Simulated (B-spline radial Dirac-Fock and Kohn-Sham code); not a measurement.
**The M4-N45N45 Auger spectrum of Ac²⁶⁺**

System: Ac²⁶⁺, [Kr] 4d10 4f14 5s2 5p1.

Level of theory: Dirac-Fock ΔSCF + Breit + QED; an atomic code on a B-spline grid. The two-hole levels come from diagonalising the Coulomb interaction among the jj configurations; intensities are independent-particle Coulomb rates. Kinetic energies are from the vacuum level. Electron correlation is not included. Open outer shells are spectators and are not coupled to the holes.

```tsv
kinetic energy (eV)	J	leading jj holes (weight)	leading LS term (weight)
1318.2	0	N4N4 (0.99)	¹S0 (0.51)
1329.9	2	N4N4 (0.99)	³F2 (0.60)
1361.7	4	N4N5 (0.99)	¹G4 (0.86)
1362.6	1	N4N5 (1.00)	³P1 (1.00)
1364.6	2	N4N5 (0.99)	³P2 (0.51)
1369.1	3	N4N5 (1.00)	³F3 (1.00)
1391.1	0	N5N5 (0.99)	³P0 (0.51)
1400.5	2	N5N5 (1.00)	¹D2 (0.49)
1404.7	4	N5N5 (0.99)	³F4 (0.86)
```

The intensity is shared as follows: 1361.7 eV 29.0 %, 1329.9 eV 25.5 %, 1369.1 eV 14.4 %, 1364.6 eV 13.2 %, 1362.6 eV 8.9 %, 1318.2 eV 8.4 %, 1400.5 eV 0.4 %, 1404.7 eV 0.1 %, 1391.1 eV 0.0 %.

The strongest line, by its leading LS label ¹G4, lies at 1361.7 eV. The mean weight of the leading component is 0.99 in jj and 0.70 in LS coupling, so jj labels describe these levels better.

Values without a named source are computed, but for edge energies of neutral atoms, which are taken from tables.
